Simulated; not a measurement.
Values are calculated unless marked as measured or tabulated.
Task: The mean radii <r> (bohr) of the occupied orbitals of an atom or ion are listed with their occupations. Code: a radial shooting solver on a logarithmic mesh with Libxc functionals. Model: scalar-relativistic Kohn-Sham, PBEsol, spin-polarised, spherical densities, point nucleus.

| orbital | occ. | <r> |
|---|---|---|
| 1s | 2 | 0.01138 |
| 2s | 2 | 0.04777 |
| 2p | 6 | 0.04634 |
| 3s | 2 | 0.1238 |
| 3p | 6 | 0.1312 |
| 3d | 10 | 0.1202 |
| 4s | 2 | 0.2654 |
| 4p | 6 | 0.2918 |
| 4d | 10 | 0.3013 |
| 4f | 14 | 0.2898 |
| 5s | 2 | 0.5342 |
| 5p | 6 | 0.6104 |
| 5d | 10 | 0.7021 |
| 6s | 2 | 1.169 |
| 6p | 6 | 1.502 |
| 5f | 14 | 0.9899 |
| 7s | 2 | 3.161 |

Name the element and its charge. Open shells, if any, are filled with parallel spins first.

Result: Z = 103, lawrencium, charge +1: Lr+ in [Rn] 5f14 7s2. The 1s radius gives Z: for a bare nucleus <r> = (2 gamma + 1)/(2Z) with gamma = sqrt(1 - (Z/c)^2), 0.01126 bohr for Z = 103, and screening makes it slightly larger (0.01138 here). The occupations add up to 102, and the charge is Z minus that.

The calculation behind this took 0.35 s of wall time on one thread (processor not recorded).
